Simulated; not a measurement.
## Telling isomers of C2H3BrFSi apart by their spectra

These gas-phase data were calculated for one isomer of C2H3BrFSi at PBE0-D3(BJ)/def2-SVP (harmonic, unscaled wavenumbers; equilibrium rotational constants with average atomic masses):

* rotational constants: 5.017, 1.312, 1.11 GHz
* all wavenumbers above 1500 cm⁻¹: 3252, 3185, 3150, 1657

Candidates:

(1) `C=[C][Si@H](F)Br`, a doublet
(2) `C=C[Si](F)Br`, a doublet

Q: Which candidate do the data belong to?

A: Candidate (2). No mode falls between 2000 and 2380 cm⁻¹, where the Si–H stretch of (1) would stand.

The same quantities for all candidates:

```tsv
	rotational constants (GHz)	wavenumbers above 1500 cm⁻¹	E above the lowest, PBE0-D3(BJ)/def2-SVP (kcal/mol)
(1)	3.282, 1.615, 1.157	3167, 3079, 2314, 1777	15.1
(2)	5.017, 1.312, 1.11	3252, 3185, 3150, 1657	0.0
```

Each candidate is one conformer. Open shells are spin-unrestricted. Programs: an electronic-structure code.

Time and hardware: 4 timed runs behind this (inputs of 8 atoms) took 57 s to 2.2 min of wall time each, on 2 threads of Arm Neoverse V2. The hosts were shared with other jobs. The program was a development build.
